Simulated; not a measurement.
A set of 12 reactions (isomerisation), with CCSD(T)/CBS values in kJ/mol:

```tsv
reaction	ΔE
`C=C1BCC1Cl` → `C=C=C(C)BCl`	-120.0
`CC/C=C\Cl` → `C=CCCCl`	3.7
`B[SiH](O)OC` → `OCOB[SiH3]`	97.5
`OC/C(O)=N\[SiH3]` → `C=C[Si](N)(O)O`	-365.6
`CC[CH](O)[AlH2]` → `C[CH]([AlH2])CO`	-10.1
`BOC(=C)N` → `CC1OB1N`	-115.2
`BN([SiH3])[SiH2]C` → `C[SiH]([SiH3])BN`	102.2
`C=C1CCS1` → `CC1C=CS1`	9.3
`C[N](C)[Sn][OH]` → `C=[N][SnH]([CH3])[OH]`	106.4
`N[SiH2][Se][SiH3]` → `N[SiH2][SiH2][SeH]`	77.2
`BN([SiH3])[SiH2]C` → `B[SiH2][SiH](C)N`	203.5
`B[CH2][GeH2][F]` → `[BH2][GeH]([CH3])[F]`	29.9
```

Program: an electronic-structure code. Geometries: PBE0-D4/def2-TZVP. ΔE: electronic, gas phase. CCSD(T)/CBS adds triple-zeta CCSD(T) − MP2 to the extrapolated MP2 energy (def2 sets, frozen cores). Double bonds are as drawn, so ΔE can hold a change between cis and trans. Functionals use def2-TZVPP. B3LYP here is the variant with VWN-RPA as its local correlation; programs differ in this. def2 core potentials past Kr. For Ge, Se, Sn outer-core shells are correlated without core-valence functions, which leaves a few kJ/mol of doubt a bond. Scalar relativity is left out up to krypton. Each species was taken in one conformer, which may not be the lowest.

(1) Give the mean, mean absolute and largest difference (level minus CCSD(T)/CBS, kJ/mol) for: PBE-D4, r2SCAN-D4, PBE0-D4, B3LYP-D4, B2PLYP, PBE0, MP2/def2-TZVPP, SCS-MP2/def2-TZVPP, HF/def2-QZVPP, MP2/def2-QZVPP, SCS-MP2/def2-QZVPP, HF/CBS(def2), MP2/CBS(def2), CCSD/CBS(def2). (Best estimate.)

The largest T1 diagnostic in the set is 0.017, for `C[N](C)[Sn][OH]` (customary mark 0.02).

CCSD(T)/CBS is a level of theory with its own doubt, and the functionals carry their triple-zeta basis error, so these figures describe this set and don't rank the functionals.

Answers

(1) Computed: 
```tsv
level	mean	mean absolute	largest
PBE-D4	-2.3	17.9	50.3
r2SCAN-D4	-0.3	9.5	25.8
PBE0-D4	-0.9	13.1	35.5
B3LYP-D4	2.9	9.0	23.9
B2PLYP	2.2	4.9	15.1
PBE0	-1.6	13.3	36.6
MP2/def2-TZVPP	3.3	6.0	15.9
SCS-MP2/def2-TZVPP	4.1	5.4	18.0
HF/def2-QZVPP	6.2	13.7	29.0
MP2/def2-QZVPP	3.7	7.7	15.2
SCS-MP2/def2-QZVPP	4.3	5.5	17.6
HF/CBS(def2)	6.3	13.8	29.4
MP2/CBS(def2)	3.7	8.4	15.0
CCSD/CBS(def2)	0.5	1.7	5.6
```

Wall-clock times of runs on species here (10 to 15 atoms): PBE-D4/def2-TZVPP single point (23 runs), 1.1 to 7 s each on 2 to 4 threads, plus one NVIDIA H100 GPU for 3 of the runs; B3LYP-D4/def2-TZVPP single point (23 runs), 1.8 to 11 s each on 2 to 4 threads, plus one NVIDIA H100 GPU for 3 of the runs; PBE0-D4/def2-TZVP relaxation (23 runs), 9 s to 2.7 min each on 2 to 4 threads, plus one NVIDIA H100 GPU for 3 of the runs; CCSD(T)/def2-TZVPP single point (23 runs), 5.5 s to 16 min each on 2 to 4 threads, plus one NVIDIA H100 GPU for 3 of the runs. They ran on various AMD EPYC, Arm Neoverse and Intel Xeon processors. The hosts and some GPUs were shared, so the times are rough. The program was a development build.
